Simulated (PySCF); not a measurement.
Telling isomers of C5H8FNSi apart by NMR

[PySCF: geometry: GFN2-xTB; shielding tensors at PBE0/pcSseg-1 (GIAO); a single conformation; no relativistic terms; rapidly exchanging positions averaged; gas phase]

Shifts are taken against calculated references (same method and geometry level): 1H and 13C vs TMS. Splittings of carbon signals by F and P are missing where no couplings were computed. Where no couplings were computed, multiplicities follow the n + 1 count of equivalent neighbours, and m marks all less simple cases (inequivalent or close neighbours, rings, F or P nearby). Shifts are as computed. Against solution values, carbons near 30 ppm lie about +3 ppm off and those near 130 ppm about +5 ppm (rms about the fit 2.1 ppm; single classes can miss by 10 ppm). Of 1328 compounds with measured shifts, 309 miss one by over three times the rms of a fit or turn the order of signals round; such compounds aren't used in these exercises. Signals without a measured value on file couldn't be tested in this way; 1H shifts scatter by 0.2 ppm about their fit, and single ones miss by 0.5 ppm. OH and NH positions are gas-phase values without hydrogen bonding to other molecules.

(1) Tabulate the signals of `N=C1C[SiH](/C=C/F)C1`, `C[SiH2]n1cccc1F`, `C=C(C#N)[Si](C)(C)F` and their relative energies.

(2) What is the quickest way to tell N=C1C[SiH](/C=C/F)C1 from C[SiH2]n1cccc1F?

(3) What is the quickest way to tell N=C1C[SiH](/C=C/F)C1 from C=C(C#N)[Si](C)(C)F?

(4) What is the quickest way to tell C[SiH2]n1cccc1F from C=C(C#N)[Si](C)(C)F?

Results:

(1) 
```tsv
SMILES	carbon types	δC	δH	E rel. (kcal/mol)
N=C1C[SiH](/C=C/F)C1	1×C 2×CH 2×CH2	179.4, 169.0, 107.3, 34.2, 34.2	10.61 (br s, 1H), 6.89 (m, 1H), 5.56 (m, 1H), 4.71 (m, 1H), 2.68 (m, 1H), 2.54 (m, 1H), 2.46 (m, 1H), 2.14 (m, 1H)	67.6
C[SiH2]n1cccc1F	1×C 3×CH 1×CH3	160.5, 117.3, 114.1, 94.2, -2.6	6.29 (m, 1H), 6.07 (m, 1H), 5.86 (m, 1H), 5.12 (q, 2H), 0.53 (t, 3H)	28.0
C=C(C#N)[Si](C)(C)F	2×C 1×CH2 2×CH3	156.6, 128.3, 122.9, 0.2	7.05 (m, 1H), 6.83 (m, 1H), 0.49 (m, 6H)	0.0
```

Energies are electronic energies at PBE0/pcSseg-1 on these geometries, without zero-point or thermal terms, each for the one conformer computed, which needn't be the lowest.

(2) Both give the same number of carbon signals, but DEPT or the intensities differ. The first has an sp3 CH2 bonded to Si at 34.2 ppm, the second a methyl carbon bonded to Si (CH3) at -2.6 ppm. Their most deshielded carbons lie at 179.4 and 160.5 ppm. In the proton spectra the most deshielded non-exchanging signals are 6.89 (m, 1H) and 6.29 (m, 1H).

(3) Count the carbon signals: 5 against 4. The first has an alkene CH at 169.0 ppm, the second a terminal =CH2 carbon at 156.6 ppm. Their most deshielded carbons lie at 179.4 and 156.6 ppm.

(4) Count the carbon signals: 5 against 4. The first has an aromatic CH next to a ring nitrogen at 117.3 ppm, the second a terminal =CH2 carbon at 156.6 ppm. Their most deshielded carbons lie at 160.5 and 156.6 ppm. In the proton spectra the most deshielded non-exchanging signals are 6.29 (m, 1H) and 7.05 (m, 1H).

Time and hardware: 3 timed runs behind this (PBE0/pcSseg-1 NMR shielding; inputs of 16 atoms) took 25 to 52 s of wall time each, on one thread of various Arm Neoverse processors. The hosts were shared, so the times are rough.
